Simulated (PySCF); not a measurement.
Isomers of C3H10SSi, mass 106.027 u with the commonest isotopes. Computed with PBE0-D3(BJ)/def2-SVP geometry optimisation, gas phase (PySCF). One conformer each, none proved a minimum here; rigid rotors.

Question: Order these by rotational constant A, largest first.
A. `[CH3:1][S:2][CH2:3][CH2:4][SiH3:5]` with C1–S2–C3–C4 69°, S2–C3–C4–Si5 177°
B. `[SiH3:1][CH2:2][CH2:3][CH2:4][SH:5]` with Si1–C2–C3–C4 180°, C2–C3–C4–S5 -178°, C3–C4–S5–H -63°
C. `[CH3:1][CH2:2][CH2:3][S:4][SiH3:5]` with C1–C2–C3–S4 60°, C2–C3–S4–Si5 68°
D. `[CH3:1][CH:2]([CH3:3])[S:4][SiH3:5]` with C1–C2–S4–Si5 164°

Answer: B (13057 MHz), A (8302 MHz), D (5343 MHz), C (4768 MHz).

Question: Order these by rotational constant C, largest first.
A. `[SiH3:1][CH2:2][CH2:3][CH2:4][SH:5]` with Si1–C2–C3–C4 180°, C2–C3–C4–S5 -178°, C3–C4–S5–H -63°
B. `[CH3:1][CH2:2][CH2:3][S:4][SiH3:5]` with C1–C2–C3–S4 60°, C2–C3–S4–Si5 68°
C. `[CH3:1][S:2][CH2:3][CH2:4][SiH3:5]` with C1–S2–C3–C4 69°, S2–C3–C4–Si5 177°
D. `[CH3:1][CH:2]([CH3:3])[S:4][SiH3:5]` with C1–C2–S4–Si5 164°

Answer: B (1550 MHz), D (1506 MHz), C (1071 MHz), A (845.4 MHz).

Question: Order these by rotational constant B, smallest first.
A. `[CH3:1][CH2:2][CH2:3][S:4][SiH3:5]` with C1–C2–C3–S4 60°, C2–C3–S4–Si5 68°
B. `[CH3:1][CH:2]([CH3:3])[S:4][SiH3:5]` with C1–C2–S4–Si5 164°
C. `[SiH3:1][CH2:2][CH2:3][CH2:4][SH:5]` with Si1–C2–C3–C4 180°, C2–C3–C4–S5 -178°, C3–C4–S5–H -63°
D. `[CH3:1][S:2][CH2:3][CH2:4][SiH3:5]` with C1–S2–C3–C4 69°, S2–C3–C4–Si5 177°

Answer: C (875.6 MHz), D (1144 MHz), A (1714 MHz), B (1794 MHz).

```
      SMILES  point group  Ia (u·Å²)  Ib (u·Å²)  Ic (u·Å²)      κ  μa (D)  μb (D)  μc (D)
  [SiH3]CCCS            –      38.71     577.17     597.82  -1.00    0.76    0.71    0.78
CC(C)S[SiH3]           C1      94.59     281.72     335.62  -0.85    0.89    1.14    0.74
  CSCC[SiH3]           C1      60.88     441.88     471.95  -0.98    0.20    1.24    0.26
  CCCS[SiH3]           C1     105.99     294.82     326.15  -0.90    0.93    0.83    1.00
```

Run times: 4 timed runs behind this (PBE0-D3(BJ)/def2-SVP geometry optimisation; inputs of 15 atoms) took 35 to 70 s of wall time each, on one thread of Arm Neoverse V1 or Intel Xeon Platinum 8488C (where recorded). Some hosts were shared with other jobs, which can slow a run.
